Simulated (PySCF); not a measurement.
Ionisation energy of Mt⁷⁰⁺ by level of theory

Mt⁷⁰⁺ [Kr] 4d3 [4d3/2^3, M_J = 3/2] → Mt⁷¹⁺ [Kr] 4d2 [4d3/2^2, M_J = 2], as a difference of total energies. Computed with PySCF 2.14 in an even-tempered Gaussian basis (15 s from 14 bohr⁻², ratio 2.8; 14 p from 19 bohr⁻², ratio 2.8; 9 d from 19 bohr⁻², ratio 2.8; 3 f from 69 bohr⁻², ratio 3), with the two-component X2C-1e Hamiltonian. Correlated levels: [Ar] 3d10 frozen; the 86 highest virtual spinors dropped. "Screened" scales the spin-orbit matrix elements by Boettger's factors to mimic the two-electron term; Breit and QED terms are absent.

```json
{"method": "GHF (spin-free)", "ionisation energy (eV)": "5179.8"}
{"method": "GMP2 (spin-free)", "ionisation energy (eV)": "5179.6"}
{"method": "GHF (screened spin-orbit)", "ionisation energy (eV)": "5252.9"}
{"method": "GMP2 (screened spin-orbit)", "ionisation energy (eV)": "5253.3"}
```

Breit and QED terms and the two-electron picture change are absent.

The spin-free rows relax to the high-spin LS determinant and lack the spin-orbit shift.

The labels give the starting determinants; with spin-orbit coupling the two ends relaxed to ⟨J²⟩ = 3.75, ⟨L²⟩ = 7.82, ⟨S²⟩ = 2.47 and ⟨J²⟩ = 6.00, ⟨L²⟩ = 10.43, ⟨S²⟩ = 1.96.

For comparison: 5250 ± 60 eV (theoretical estimate listed by NIST; NIST Atomic Spectra Database, ionization energies).
